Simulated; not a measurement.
Reactions of CH7BOSi, SMILES `OCB[SiH3]`.

Isolated molecules relaxed with PBE0-D4/def2-TZVP; ΔE leaves out vibrations. CCSD(T)/CBS adds triple-zeta CCSD(T) − MP2 to the extrapolated MP2 energy (def2 sets, frozen cores). This one scheme is used for every species. Functionals use def2-TZVPP. B3LYP here is the variant with VWN-RPA as its local correlation; programs differ in this. For As, Se outer-core shells are correlated without core-valence functions, which leaves a few kJ/mol of doubt a bond. Scalar relativity is left out up to krypton. Each species was taken in one conformer, which may not be the lowest. Close contacts that the SMILES don't draw, and that count in the energies: O···B 1.68 Å in `BCO`.

```csv
reaction,ωB97M-V (kJ/mol),PBE0-D4 (kJ/mol),PBE-D4 (kJ/mol),B3LYP-D4 (kJ/mol),CCSD(T)/CBS(def2) (kJ/mol)
`OCB[SiH3]` + `CNC` → `CN(C)B[SiH3]` + CH₃OH,-158,-158,-160,-162,-163
`OCB[SiH3]` + `O[Si](O)(F)Cl` → `O[Si](F)(Cl)O[SiH3]` + `BCO`,-123,-107,-103,-117,-121
`OCB[SiH3]` + `N[AsH2]` → `N[AsH][SiH3]` + `BCO`,-45,-43,-46,-38,-43
`OCB[SiH3]` + `N=CCF` → `FC/C=N\[SiH3]` + `BCO`,-48,-35,-36,-40,-42
`OCB[SiH3]` + H₂ → `CB[SiH3]` + H₂O,-118,-119,-112,-116,-124
`OCB[SiH3]` + `C#C[SeH]` → `C#C[Se][SiH3]` + `BCO`,-84,-79,-79,-74,-83
`OCB[SiH3]` + `N=C=CN` → `N=C=CNB[SiH3]` + CH₃OH,-154,-156,-158,-160,-158
`OCB[SiH3]` + `N[SiH3]` → `[SiH3]BN[SiH3]` + CH₃OH,-134,-134,-133,-138,-137
`OCB[SiH3]` + `[CH3][Al]([F])[SH]` → `[CH3][Al]([F])[S][SiH3]` + `BCO`,-82,-76,-75,-71,-79
`OCB[SiH3]` + `C[SiH](F)CO` → `C[SiH](F)B[SiH3]` + `OCCO`,27,19,21,24,20
```

Largest T1 diagnostic: 0.016, for `N=C=CNB[SiH3]`.

Wall-clock times of runs on species here (2 to 15 atoms): PBE-D4/def2-TZVPP single point (25 runs), 0.1 to 3.6 s each on 2 to 4 threads, plus one NVIDIA H100 GPU for one of the runs; PBE0-D4/def2-TZVP vibrational analysis (16 runs), 0.15 s to 3.1 min each on 2 to 4 threads. They ran on various AMD EPYC, Arm Neoverse and Intel Xeon processors (where recorded). Some hosts and some GPUs were shared, and the program was a development build.
